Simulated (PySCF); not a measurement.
Species: C6H6Se.
SMILES with atom numbers: `[CH2:1]=[CH:2][c:3]1[cH:4][cH:5][se:6][cH:7]1` (hydrogens: H8, H9 on C1; H10 on C2; H11 on C4; H12 on C5; H13 on C7)

Torsions of this conformer, `[CH2:1]=[CH:2][c:3]1[cH:4][cH:5][se:6][cH:7]1`: C1–C2–C3–C4 0°.

The closed-shell ground state was solved at several levels (PySCF, density fitting, gas phase). Isolated species at its GFN2-xTB geometry (one conformer only). Relativistic effects, spin–orbit coupling among them, are left out although an element past zinc is present.

```csv
level,basis functions,total energy (Eh),HOMO (eV),LUMO (eV),gap (eV),dipole (D)
PBE0/def2-SVPD,209,-2632.7491,-6.39,-0.94,5.45,0.15
PBE0/pcSseg-1,173,-2632.9107,-6.39,-0.89,5.50,0.14
```

(1) What might B3LYP/pcJ-1 (pcSseg-1 on Se) (263 basis functions) give for the same quantities?

(2) Over all these levels, which gives the widest orbital gap and which the narrowest?

(3) How far do the dipole and the HOMO energy spread over the levels?

Answers

(1) Total energy -2633.5578 Eh, HOMO -6.14 eV, LUMO -1.02 eV, gap 5.12 eV, dipole 0.14 D.

(2) PBE0/pcSseg-1 (global hybrid, 25 % exact exchange) has the widest, 5.50 eV, and B3LYP/pcJ-1 (pcSseg-1 on Se) (global hybrid, 20 % exact exchange) the narrowest, 5.12 eV. Functional and basis both differ between the two, so the spread mixes both effects.

(3) The dipole runs from 0.14 to 0.15 D (mean 0.14 D) and the HOMO from -6.39 to -6.14 eV.

Timing: 3 timed runs behind this (inputs of 13 atoms) took 15 to 64 s of wall time each, on one thread of Arm Neoverse V1 or Intel Xeon 6975P-C. Of these: PBE0/pcSseg-1 NMR shielding, 15 s; TDDFT PBE0/def2-SVPD, 21 s. Each time covers all that its run computed. The hosts were shared with other jobs, which can slow a run.
